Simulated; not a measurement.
Gas-phase electronic energies from the program, PBE0-D4/def2-TZVP geometries. CBS: MP2 limit from def2 TZ/QZ plus the TZ coupled-cluster correction, frozen cores. This one scheme is used for every species. Functionals use def2-TZVPP. Each species was taken in one conformer, which may not be the lowest.

Consider the cleavage of the Si–Si bond: `CO[SiH2][SiH2]Cl` + `N[Si](F)(F)Cl` → `F[Si](F)(Cl)N[SiH2]Cl` + `CO[SiH3]`.

`CO[SiH2][SiH2]Cl`:

Cartesian coordinates in Å:
```
C -1.534 -1.379 -1.105
O -0.644 -0.319 -0.830
Si 0.170 -0.188 0.594
Si 1.466 1.753 0.451
Cl 2.478 1.915 2.246
H -2.366 -1.397 -0.392
H -1.023 -2.348 -1.072
H -1.938 -1.233 -2.108
H 1.042 -1.377 0.827
H -0.773 -0.096 1.747
H 2.475 1.690 -0.636
H 0.646 2.979 0.280
```

`N[Si](F)(F)Cl`:

Cartesian coordinates in Å:
```
N 0.977 0.255 0.411
Si -0.489 -0.044 -0.346
F -1.247 1.325 -0.539
F -0.210 -0.699 -1.752
Cl -1.779 -1.283 0.616
H 1.710 -0.434 0.414
H 1.038 0.882 1.196
```

`F[Si](F)(Cl)N[SiH2]Cl`:

Z-matrix (Å, degrees):
```
Si
F 1 1.577
Cl 1 2.019 2 106.6
F 1 1.576 2 106.9 3 -117.9
N 1 1.690 2 112.5 3 123.7
Si 5 1.725 1 128.9 2 110.2
H 5 1.012 1 115.5 2 -78.0
Cl 6 2.053 5 112.1 1 88.5
H 6 1.478 5 108.1 1 -153.9
H 6 1.474 5 108.8 1 -30.5
```

`CO[SiH3]`:

Cartesian coordinates in Å:
```
C -0.947 0.013 0.978
O -0.595 -0.429 -0.312
Si 0.851 -0.070 -1.002
H -0.253 -0.367 1.737
H -1.947 -0.358 1.207
H -0.961 1.108 1.038
H 0.849 -0.708 -2.337
H 1.977 -0.593 -0.178
H 1.026 1.404 -1.132
```

CCSD(T)/CBS gives -73.0 kJ/mol.

Question: Another level gave -68.2 kJ/mol. Which?
A. CCSD(T)/def2-TZVPP
B. PBE/def2-TZVPP
C. BLYP-D4/def2-TZVPP
D. PBE0/def2-TZVPP

Answer: C. BLYP-D4 -68.2, CCSD(T)/def2-TZVPP -75.1, PBE -51.0, PBE0 -56.9 kJ/mol.

Largest T1 diagnostic among the species: 0.011.

Leaving LDA and LC-ωPBE aside and taking each functional with its dispersion term where it has one, the values, not all of them listed here, spread over 24.1 kJ/mol, from BHLYP-D4 to PBE-D4. LDA lies −5.7 kJ/mol from PBE without D4. The D4 term adds −4.6 kJ/mol with B3LYP and −2.7 kJ/mol with PBE0; it sums over pairs of atoms, weighted by their polarisabilities, and B3LYP, whose exchange is more repulsive, gets the larger term. At CCSD(T), def2-SVP lies −6.5 kJ/mol from the extrapolated value and def2-TZVPP −2.1 kJ/mol.

CCSD(T)/CBS has its own doubt, a few kJ/mol and more with outer-core shells, so smaller differences from it don't rank the levels.

B3LYP here is the variant with VWN-RPA as its local correlation; programs differ in this.

Wall times of runs on species here (7 to 12 atoms): BLYP-D4/def2-TZVPP single point (4 runs), 1.9 to 3.5 s each on 2 to 4 threads, plus one NVIDIA H100 GPU for one of the runs; PBE0-D4/def2-TZVPP single point (4 runs), 2.6 to 8.5 s each on 2 to 4 threads, plus one NVIDIA H100 GPU for one of the runs; CCSD(T)/def2-SVP single point (4 runs), 1.6 to 12 s each on 2 to 4 threads, plus one NVIDIA H100 GPU for one of the runs; PBE0-D4/def2-TZVP vibrational analysis (3 runs), 80 s to 3.3 min each on 2 to 4 threads, plus one NVIDIA H100 GPU for one of the runs. The processor was Arm Neoverse V1 (where recorded). Some hosts and some GPUs were shared, and the program was a development build.
